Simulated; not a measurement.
Consider the redistribution: `C[SiH](S)CF` + `CBCF` → `C[SiH2]CF` + `CBC(F)S`.

Computed with an electronic-structure code on PBE0-D4/def2-TZVP structures; ΔE is electronic, products minus reactants. CCSD(T)/CBS adds triple-zeta CCSD(T) − MP2 to the extrapolated MP2 energy (def2 sets, frozen cores). DFT in def2-TZVPP. B3LYP here is the variant with VWN-RPA as its local correlation; programs differ in this. Each species was taken in one conformer, which may not be the lowest. Close contacts that the SMILES don't draw, and that count in the energies: S···B 2.17 Å in `CBC(F)S`.

| level | ΔE (kJ/mol) | difference from CCSD(T)/CBS |
| --- | --- | --- |
| PBE-D4 | 80.8 | -16.4 |
| PBE0-D4 | 90.8 | -6.4 |
| B3LYP-D4 | 97.6 | 0.4 |
| ωB97X-V | 98.4 | 1.2 |
| ωB97M-V | 95.8 | -1.4 |
| B2PLYP | 98.0 | 0.8 |
| PBE | 81.7 | -15.5 |
| r2SCAN | 90.2 | -7.0 |
| B3LYP | 99.3 | 2.1 |
| CCSD/def2-TZVPP | 100.8 | 3.6 |
| CCSD(T)/def2-TZVPP | 93.3 | -3.9 |
| HF/def2-QZVPP | 129.4 | 32.2 |
| MP2/def2-QZVPP | 95.4 | -1.8 |
| HF/CBS(def2) | 129.4 | 32.2 |
| MP2/CBS(def2) | 96.9 | -0.3 |
| CCSD/CBS(def2) | 104.6 | 7.4 |
| CCSD(T)/CBS | 97.2 | 0 |

Largest T1 diagnostic among the species: 0.012.

In def2-TZVPP, CCSD(T) changes the Hartree–Fock value by −35.6 kJ/mol (the triples alone add −7.4 kJ/mol) and MP2 changes it by −35.9 kJ/mol. From PBE to PBE0 (25 % exact exchange), in def2-TZVPP and without D4, ΔE moves by +9.7 kJ/mol.

CCSD(T)/CBS has its own doubt, a few kJ/mol and more with outer-core shells, so smaller differences from it don't rank the levels.

Wall times of runs on species here (10 to 12 atoms): PBE-D4/def2-TZVPP single point (4 runs), 2.1 to 3.5 s each; wB97X-V/def2-TZVPP single point (4 runs), 5.5 to 12 s each; PBE0-D4/def2-TZVP relaxation (4 runs), 21 to 37 s each; PBE0-D4/def2-TZVP vibrational analysis (3 runs), 92 s to 3.5 min each. They ran on 2 to 4 threads of various Arm Neoverse and Intel Xeon processors. The hosts were shared, so the times are rough. The program was a development build.
